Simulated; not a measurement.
Species: U+. Configuration: [Rn] 5f3 7s1 6d1 (not the ground configuration).

All-electron calculation, scalar-relativistic Kohn-Sham, PBE, spin-polarised, spherical densities, finite nucleus; open shells are filled with parallel spins first (spin-orbit coupling, left out, can overturn this in heavy ions); Fermi nuclear charge, rms radius 5.8571 fm. Program: a radial shooting solver on a logarithmic mesh with Libxc functionals.

Energy parts (hartree):
| part | energy |
|---|---|
| total | -27961.2285 |
| kinetic | 32836.6177 |
| electron-nucleus | -70717.1048 |
| Hartree | 10390.8165 |
| exchange-correlation | -471.5579 |

Orbitals (lengths in bohr, moments of r in powers of bohr; <r^-3> diverges for s and p1/2; r(90%) holds 90 % of the orbital's charge):
| orbital | occ. | eigenvalue (hartree) | <r^-3> | r(90%) |
|---|---|---|---|---|
| 1s up | 1 | -4260.184 | - | 0.0253 |
| 1s down | 1 | -4260.184 | - | 0.0253 |
| 2s up | 1 | -796.8351 | - | 0.0896 |
| 2s down | 1 | -796.8343 | - | 0.0896 |
| 2p up | 3 | -662.5697 | 47490 | 0.0874 |
| 2p down | 3 | -662.5690 | 47490 | 0.0874 |
| 3s up | 1 | -201.3703 | - | 0.217 |
| 3s down | 1 | -201.3606 | - | 0.217 |
| 3p up | 3 | -164.0715 | 11520 | 0.228 |
| 3p down | 3 | -164.0615 | 11520 | 0.228 |
| 3d up | 5 | -131.5815 | 1281 | 0.214 |
| 3d down | 5 | -131.5735 | 1281 | 0.214 |
| 4s up | 1 | -51.47547 | - | 0.458 |
| 4s down | 1 | -51.46869 | - | 0.458 |
| 4p up | 3 | -39.28226 | 3027 | 0.498 |
| 4p down | 3 | -39.27656 | 3027 | 0.498 |
| 4d up | 5 | -26.96952 | 306.7 | 0.529 |
| 4d down | 5 | -26.96327 | 306.6 | 0.529 |
| 4f up | 7 | -13.92024 | 68.45 | 0.550 |
| 4f down | 7 | -13.91055 | 68.44 | 0.549 |
| 5s up | 1 | -11.61416 | - | 0.942 |
| 5s down | 1 | -11.58094 | - | 0.941 |
| 5p up | 3 | -7.85199 | 712.3 | 1.07 |
| 5p down | 3 | -7.80741 | 716.2 | 1.07 |
| 5d up | 5 | -3.88022 | 58.58 | 1.29 |
| 5d down | 5 | -3.82263 | 59.06 | 1.28 |
| 5f up | 3 | -0.37038 | 5.446 | 2.41 |
| 5f down | 0 | -0.30064 | 5.471 | 2.42 |
| 6s up | 1 | -2.00423 | - | 2.09 |
| 6s down | 1 | -1.93296 | - | 2.09 |
| 6p up | 3 | -1.10162 | 114.7 | 2.62 |
| 6p down | 3 | -1.03426 | 113.8 | 2.62 |
| 6d up | 1 | -0.31134 | 4.400 | 4.44 |
| 6d down | 0 | -0.24912 | 4.301 | 4.48 |
| 7s up | 1 | -0.36017 | - | 5.31 |
| 7s down | 0 | -0.30036 | - | 5.33 |

The highest occupied level is 6d up at -8.472 eV. The density falls to 0.001 e/bohr^3 at r = 4.75 bohr. Spin moment in Bohr magnetons: 5. Summed over all electrons, <r^2> = 79.12 bohr^2, which gives a Langevin (diamagnetic) susceptibility term of -62.7 x 10^-6 cm^3/mol. The electron density at the nucleus is 6.766e+06 e/bohr^3 (large components only). The spin density at the nucleus is 169.0 e/bohr^3 (1s 0.6, 2s -0.8, 3s -5.7, 4s 5.9, 5s -26.4, 6s 7.0, 7s 188.4).

Run time: the run behind this took 0.45 s of wall time on one thread (processor not recorded).
